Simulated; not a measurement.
Consider the redistribution: `[SiH2]` + `[CH3][SbH][CH2]S` → `C[SiH]` + `S[CH2][SbH2]`.

Gas-phase electronic energies from the program, PBE0-D4/def2-TZVP geometries. CCSD(T)/CBS adds triple-zeta CCSD(T) − MP2 to the extrapolated MP2 energy (def2 sets, frozen cores). This one scheme is used for every species. DFT in def2-TZVPP. B3LYP here is the variant with VWN-RPA as its local correlation; programs differ in this. def2 core potentials past Kr. For Sb outer-core shells are correlated without core-valence functions, which leaves a few kJ/mol of doubt a bond. One conformer a species, not always the lowest.

`[SiH2]`:

Z-matrix (Å, degrees):
```
Si
H 1 1.525
H 1 1.525 2 91.2
```

`[CH3][SbH][CH2]S`:

Cartesian coordinates in Å:
```
C -1.123 0.955 -0.981
Sb 0.309 -0.616 -1.303
C 0.406 -1.265 0.775
S 0.546 0.005 2.043
H -0.942 1.420 -0.012
H -2.127 0.531 -1.009
H -1.028 1.694 -1.777
H 1.667 0.414 -1.114
H 1.213 -1.993 0.863
H -0.529 -1.790 0.986
H 1.609 0.644 1.528
```

`C[SiH]`:

Z-matrix (Å, degrees):
```
C
Si 1 1.892
H 1 1.098 2 109.5
H 1 1.098 2 109.7 3 -115.3
H 1 1.091 2 113.8 3 122.2
H 2 1.531 1 94.2 3 58.0
```

`S[CH2][SbH2]`:

```xyz
8

S    -1.455   -1.263   -0.067
C    -0.124   -0.125   -0.482
Sb    0.044    1.339    1.124
H    -1.378   -2.052   -1.153
H    -0.349    0.431   -1.393
H     0.829   -0.640   -0.585
H     1.462    2.013    0.442
H     0.971    0.298    2.114
```

| level | ΔE (kJ/mol) | difference from CCSD(T)/CBS |
| --- | --- | --- |
| r2SCAN-D4 | -21.5 | -9.6 |
| PBE0-D4 | -19.9 | -8.0 |
| B3LYP-D4 | -16.6 | -4.7 |
| ωB97X-V | -18.8 | -6.9 |
| ωB97M-V | -19.2 | -7.3 |
| PBE | -23.3 | -11.4 |
| PBE0 | -23.5 | -11.6 |
| B3LYP | -22.7 | -10.8 |
| SCS-MP2/def2-TZVPP | -12.7 | -0.8 |
| CCSD/def2-TZVPP | -15.4 | -3.5 |
| CCSD(T)/def2-TZVPP | -14.0 | -2.1 |
| HF/def2-QZVPP | -22.6 | -10.7 |
| MP2/def2-QZVPP | -10.5 | 1.4 |
| HF/CBS(def2) | -22.7 | -10.8 |
| MP2/CBS(def2) | -9.5 | 2.4 |
| CCSD/CBS(def2) | -13.3 | -1.4 |
| CCSD(T)/CBS | -11.9 | 0 |

Largest T1 diagnostic among the species: 0.014.

In def2-TZVPP, CCSD(T) changes the Hartree–Fock value by +8.3 kJ/mol (the triples alone add +1.5 kJ/mol) and MP2 changes it by +10.7 kJ/mol. The D4 term adds +6.1 kJ/mol with B3LYP and +3.6 kJ/mol with PBE0; it sums over pairs of atoms, weighted by their polarisabilities, and B3LYP, whose exchange is more repulsive, gets the larger term.

CCSD(T)/CBS has its own doubt, a few kJ/mol and more with outer-core shells, so smaller differences from it don't rank the levels.

Wall-clock times of runs on species here (3 to 11 atoms): PBE0-D4/def2-TZVPP single point (4 runs), 0.25 to 3.4 s each on 2 to 4 threads; B3LYP-D4/def2-TZVPP single point (4 runs), 0.3 to 5.5 s each on 2 to 4 threads; wB97X-V/def2-TZVPP single point (4 runs), 0.7 to 9.5 s each on 2 to 4 threads; MP2/def2-QZVPP single point (2 runs), 18 to 21 s each on 2 to 4 threads; PBE0-D4/def2-TZVP vibrational analysis (3 runs), 0.9 s to 2.1 min each on 2 threads; CCSD(T)/def2-QZVPP single point (2 runs), 2.1 s to 3.9 min each on 2 threads. They ran on Arm Neoverse V1 or Arm Neoverse V2 (where recorded). Some hosts were shared, so the times are rough. The program was a development build.
